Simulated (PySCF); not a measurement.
Predicted microwave data (CAM-B3LYP/def2-SVPD in PySCF (dipole) on a GFN2-xTB geometry, gas phase) for one isomer of C4H10OSi2:

```
Rotational constants : A = 3048, B = 1567, C = 1177 MHz
Dipole components    : |μa| = 1.33 D, |μb| = 1.10 D, |μc| = 0.16 D
Inertial defect      : -59.23 u·Å²
κ                    : -0.58
```

Question: Which structure is it? (One computed conformer of each.)
A. `[CH2:1]1[CH2:2][C:3]12[CH2:4][SiH2:5][O:6][SiH2:7]2` with C1–C2–C3–C4 -108°, C2–C3–C4–Si5 -123°, C3–C4–Si5–O6 -16°, C4–Si5–O6–Si7 6°
B. `[OH:1][SiH2:2][Si@H:3]1[CH:4]=[CH:5][CH2:6][CH2:7]1` with H–O1–Si2–Si3 59°, O1–Si2–Si3–C4 111°, Si2–Si3–C4–C5 130°, C4–C5–C6–C7 -16°, C5–C6–C7–Si3 22°, Si2–Si3–C7–C6 -139°
C. `[OH:1][CH2:2][CH2:3][C:4]1=[CH:5][SiH2:6][SiH2:7]1` with H–O1–C2–C3 45°, O1–C2–C3–C4 -65°, C2–C3–C4–C5 95°

Answer: A. It is C1CC12C[SiH2]O[SiH2]2, an asymmetric top, point group C1. The candidates at the same level (rigid rotor, commonest isotopes):

```
               SMILES  A (MHz)  B (MHz)  C (MHz)  μa (D)  μb (D)  μc (D)  Δ (u·Å²)  point group                        rotor
 OCCC1=C[SiH2][SiH2]1     3061     1091    945.1    1.19    1.02    0.84    -93.67           C1               asymmetric top
C1CC12C[SiH2]O[SiH2]2     3048     1567     1177    1.33    1.10    0.16    -59.23           C1               asymmetric top
 O[SiH2][Si@H]1C=CCC1     4514    902.1    834.7    1.17    1.12    0.61    -66.76           C1  near-prolate asymmetric top
```

`OCCC1=C[SiH2][SiH2]1` has B 30 % too low; `O[SiH2][Si@H]1C=CCC1` has A 48 % too high. No structure here is proved a minimum.

Timing: 3 timed runs behind this (TDDFT CAM-B3LYP/def2-SVPD; inputs of 17 atoms) took 67 s to 1.9 min of wall time each, on one thread of various Arm Neoverse and Intel Xeon processors. The hosts were shared, so the times are rough.
